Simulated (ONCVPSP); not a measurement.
## Cutoff test, scandium (Sc), ONCV

Sc (Z = 21), optimised norm-conserving Vanderbilt (ONCV), made with ONCVPSP 4.0.1 (LDA (Perdew-Zunger), scalar-relativistic). Core [Ne] 3s2, reference 3p6 3d1 4s1 4p1. Waves: 4s: rc 2.30 bohr, ncon 3, nbas 7, qcut 2.3 1/bohr, 2 projectors, debl 2.3 Ha; 3p+4p: rc 1.85 bohr, ncon 4, nbas 9, qcut 6.6 1/bohr, 2 projectors; 3d: rc 2.45 bohr, ncon 4, nbas 9, qcut 7.7 1/bohr, 2 projectors, debl 3.7 Ha; f scattering state at 0.24 Ha: rc 2.40 bohr, ncon 4, nbas 9, qcut 5.1 1/bohr, 2 projectors, debl 1.4 Ha. Local part: polynomial inside 1.65 bohr (lpopt 4, dvloc0 1 Ha). Core correction: Teter function, fcfact 3.5, rcfact 1.3.

Problem. For each optimised wave give the share of its norm inside rc, the residual kinetic energy above qcut (Ha) and the cutoffs (Ha) for errors of 10, 1, 0.1 and 0.01 mHa per electron.

Solution.

```csv
wave,norm inside rc,residual KE,10 mHa,1 mHa,0.1 mHa,0.01 mHa
4s,0.142,5.5e-04,1.3,2.5,13.1,31.3
s projector 2,0.146,2.0e-01,22.8,42.9,50.0,75.7
3p,0.912,5.5e-06,12.3,15.8,18.6,21.1
4p,0.027,7.0e-07,7.8,12.2,15.9,18.9
3d,0.793,6.9e-09,14.8,18.5,21.4,23.9
d projector 2,0.210,1.1e-06,19.5,22.6,25.2,27.4
f projector 1,0.010,3.2e-07,1.0,2.8,6.1,9.2
f projector 2,0.340,3.4e-04,8.6,11.7,16.3,55.8
```

The occupied waves need 19 Ha and 21 Ha for 1 and 0.1 mHa. Note: no bound ghost flagged; GHOST(+) flagged for s at 57.6 eV. 1 of 4 tests not solved or not reliable.

Cost: the ONCVPSP run behind this took 3.1 s on one thread (processor not recorded).
